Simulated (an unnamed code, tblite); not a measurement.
Cost and result up the ladder for MnN tetracyanoporphyrin (C24H8MnN9) (42 atoms). Charge 0, multiplicity 1. Geometry: r2SCAN-D4/def2-SVP.

```csv
atom,x (Å),y (Å),z (Å)
N1,-0.686,5.739,1.693
C2,-0.554,4.628,1.364
C3,-0.393,3.268,0.959
C4,0.846,2.887,0.427
C5,1.947,3.797,0.248
C6,2.963,3.066,-0.294
C7,2.463,1.724,-0.437
N8,1.165,1.622,-0.003
C9,3.219,0.672,-0.970
C10,4.563,0.950,-1.368
N11,5.658,1.177,-1.694
C12,2.739,-0.632,-1.152
C13,3.519,-1.690,-1.739
C14,2.719,-2.793,-1.752
C15,1.464,-2.390,-1.173
N16,1.479,-1.063,-0.817
C17,0.373,-3.253,-1.017
C18,0.530,-4.610,-1.433
N19,0.659,-5.717,-1.775
C20,-0.868,-2.870,-0.492
C21,-1.991,-3.763,-0.376
C22,-3.007,-3.033,0.166
C23,-2.486,-1.707,0.372
N24,-1.180,-1.610,-0.041
C25,-3.239,-0.656,0.912
C26,-4.587,-0.931,1.298
N27,-5.687,-1.155,1.611
C28,-2.762,0.649,1.085
C29,-3.566,1.725,1.605
C30,-2.765,2.828,1.618
C31,-1.488,2.407,1.106
N32,-1.495,1.075,0.772
H33,1.926,4.855,0.503
H34,3.961,3.392,-0.582
H35,4.543,-1.583,-2.095
H36,2.940,-3.794,-2.122
H37,-1.988,-4.809,-0.682
H38,-4.023,-3.346,0.404
H39,-4.607,1.632,1.910
H40,-3.004,3.843,1.936
Mn41,0.115,-0.088,0.333
N42,0.583,-0.443,1.689
```

The unnamed code on 2 threads of AMD EPYC 7R13 on a shared host and a share (18 GiB) of an NVIDIA H100 80GB HBM3; xTB runs through tblite. Times are rough, summed over both states, and most runs start from the orbitals of an earlier one. No level here is sound enough to serve as a yardstick. The other state is a doublet.

The xTB rows come from tblite. HSE06 is defined as in plane-wave codes, on full-range PBE exchange. Single mean-field runs in def2-SVP are fitted with def2-universal-jkfit. HOMO above LUMO, or a gap near zero within one spin, warns that the state may not be the lowest or that an electron is smeared out.

Run but left out: BHLYP-D4/def2-SVP (singlet: restricted singlet, unstable in another Hartree–Fock run and untested here).

Raw xTB energies of ions are shifted by several eV.

```json
{"level": "GFN2-xTB", "functions": "149", "wall time": "–", "vertical IE (eV)": "12.79", "remarks": "–"}
{"level": "GFN1-xTB", "functions": "157", "wall time": "–", "vertical IE (eV)": "13.39", "remarks": "–"}
{"level": "PBE0-D4/def2-SVP", "functions": "533", "wall time": "14 s", "vertical IE (eV)": "8.19", "remarks": "restricted SCF unstable in HF (singlet)"}
{"level": "HSE06-D4/def2-SVP", "functions": "533", "wall time": "15 s", "vertical IE (eV)": "8.20", "remarks": "restricted SCF unstable in HF (singlet)"}
{"level": "PBE-D4/def2-SVP (with forces)", "functions": "533", "wall time": "15 s", "vertical IE (eV)": "7.89", "remarks": "gap within one spin near zero (+1 doublet), restricted SCF unstable in HF (singlet)"}
{"level": "r2SCAN0-D4/def2-SVP", "functions": "533", "wall time": "18 s", "vertical IE (eV)": "8.17", "remarks": "restricted SCF unstable in HF (singlet), spin-contaminated (⟨S²⟩ 1.02) (+1 doublet)"}
{"level": "r2SCAN-D4/def2-SVP (with forces)", "functions": "533", "wall time": "21 s", "vertical IE (eV)": "8.18", "remarks": "gap within one spin near zero (+1 doublet), restricted SCF unstable in HF (singlet)"}
```
